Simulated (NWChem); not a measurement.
```json
[
 {"": "A", "SMILES": "[SiH3]C1=CCO1", "formula": "C3H6OSi", "geometry optimised at": "B3LYP/6-31G* (spherical d)"},
 {"": "B", "SMILES": "I", "formula": "HI", "geometry optimised at": "PBE0/def2-SVP"},
 {"": "C", "SMILES": "[Si](I)I", "formula": "SiI2, singlet", "geometry optimised at": "PBE0/def2-SVP"},
 {"": "D", "SMILES": "[O]=[W]([Cl])([NH2])=[O]", "formula": "WNH2O2Cl", "geometry optimised at": "PBE0/def2-SVP"}
]
```

### Question
Rank by lowest singlet excitation energy, lowest first, as NWChem gives it at B3LYP/def2-SVP, TDA; def2 core potentials past Kr. Flexible species stand in one conformer each, which need not be the lowest.

### Answer
C (2.76 eV), D (5.09 eV), B (5.47 eV), A (6.09 eV)
